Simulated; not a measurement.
Task: These are the eigenvalues of the occupied orbitals of an atom or ion with whole-number occupations (eV). Calculated with a radial shooting solver on a logarithmic mesh with Libxc functionals: scalar-relativistic Kohn-Sham, r2SCAN, spin-unpolarised, spherical densities, finite nucleus; meta-GGA in the generalised Kohn-Sham scheme; Fermi nuclear charge, rms radius of each element as measured or else 0.836 A^(1/3) + 0.57 fm.

orbital  eigenvalue
1s        -101469.6
2s        -18630.50
2p        -15758.02
3s        -4639.988
3p        -3827.210
3d        -3057.910
4s        -1161.571
4p        -894.4752
4d        -603.1898
4f        -287.5685
5s        -265.9592
5p        -187.1257
5d         -99.0065
6s         -66.5719
6p         -47.5238

Which element is it, and in what charge state? The configuration may be excited.

Result: Z = 87, francium, charge +4: Fr4+ in [Hg] 6p3. The list shows which subshells hold electrons but not how many an open one holds; the 1s level, -3728.9 hartree, gives Z - s = 86.4 by -(Z - s)^2/2, which with screening and relativity narrows Z to a few neighbours, and the depths of the outer levels then fix element, charge and occupations together.

The run behind this took 0.2 s of wall time on one thread of Arm Neoverse N1. The host was shared with other jobs.
